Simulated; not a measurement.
Species: At8+. Configuration: [Xe] 4f14 5d9. Calculated with a radial shooting solver on a logarithmic mesh with Libxc functionals: scalar-relativistic Kohn-Sham, exchange-only LDA, spin-polarised, spherical densities, point nucleus; open shells are filled with parallel spins first (spin-orbit coupling, left out, can overturn this in heavy ions).

Unscreened Slater integrals over Kohn-Sham orbitals (eV). They are taken over the spin-up orbitals.

\begin{tabular}{lr}
integral & value \\ \hline
F0(5d,5d) & 22.997 \\
F2(5d,5d) & 12.259 \\
F4(5d,5d) & 8.3206 \\
F0(5d,5p) & 24.948 \\
F2(5d,5p) & 12.983 \\
G1(5d,5p) & 16.058 \\
G3(5d,5p) & 10.100 \\
F0(5d,5s) & 25.982 \\
G2(5d,5s) & 11.104 \\
F0(5p,5p) & 27.664 \\
F2(5p,5p) & 14.964 \\
F0(5p,5s) & 29.215 \\
G1(5p,5s) & 19.508 \\
F0(5s,5s) & 31.173 \\
\end{tabular}

Derived for the open shells (J is the average intra-shell exchange parameter used in DFT+U). 5d: Racah B = F2/49 - 5 F4/441 = 0.1558 eV, C = 35 F4/441 = 0.6604 eV, C/B = 4.24, F4/F2 = 0.679, J = (F2 + F4)/14 = 1.470 eV.

Timing: the run behind this took 0.3 s of wall time on one thread (processor not recorded).
